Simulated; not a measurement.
**Redistribution: C3H10BN + C3H4F2 → C2H8BN + C4H6F2**

Species: C3H10BN `BN(C)CC`, singlet; C3H4F2 `C=C(F)CF`, singlet; C2H8BN `BN(C)C`, singlet; C4H6F2 `C/C=C(\F)CF`, singlet. The partners trade CH3 for H; both sit on C, so the bond types are kept.

Shapes, held fixed at every level: PBE0-D4/def2-TZVP. Flexible molecules stand in one conformer, not always the lowest. Programs: an electronic-structure code. The zero-point and thermal change to 298 K, harmonic and unscaled (PBE0-D4/def2-TZVP), is 0.0 kJ/mol.

| level | kind | ΔH(298 K) (kJ/mol) | less CCSD(T)/CBS estimate |
| --- | --- | --- | --- |
| HF/def2-TZVPP | Hartree–Fock | -13.1 | -5.4 |
| PBE-D4/def2-TZVPP | GGA | -11.1 | -3.4 |
| r2SCAN-D4/def2-TZVPP | meta-GGA | -10.2 | -2.5 |
| B3LYP-D4/def2-TZVPP | global hybrid | -11.0 | -3.3 |
| r2SCAN0-D4/def2-TZVPP | global hybrid | -10.0 | -2.3 |
| wB97X-V/def2-TZVPP | range-separated hybrid | -9.6 | -1.9 |
| CCSD/def2-TZVPP | coupled cluster or CI | -8.7 | -1.0 |
| CCSD(T)/CBS estimate | coupled cluster or CI | -7.7 | 0.0 |

The highest level, CCSD(T)/CBS estimate, gives ΔH(298 K) = -7.7 kJ/mol; the levels span -13.1 to -7.7. The column of differences is taken from that level and isn't an error. No measured value is set beside it here. The CBS estimate extrapolates MP2 from def2-TZVPP and def2-QZVPP and adds CCSD(T) − MP2 in the triple-zeta set, cores frozen.

Time and hardware: 28 of the runs behind this (inputs of 9 to 15 atoms) needed 2.8 s to 17 min of wall time each (median 12 s), on 2 to 4 threads of Intel Xeon at 2.5 GHz (where recorded). Some hosts were shared with other jobs. The program was a development build.
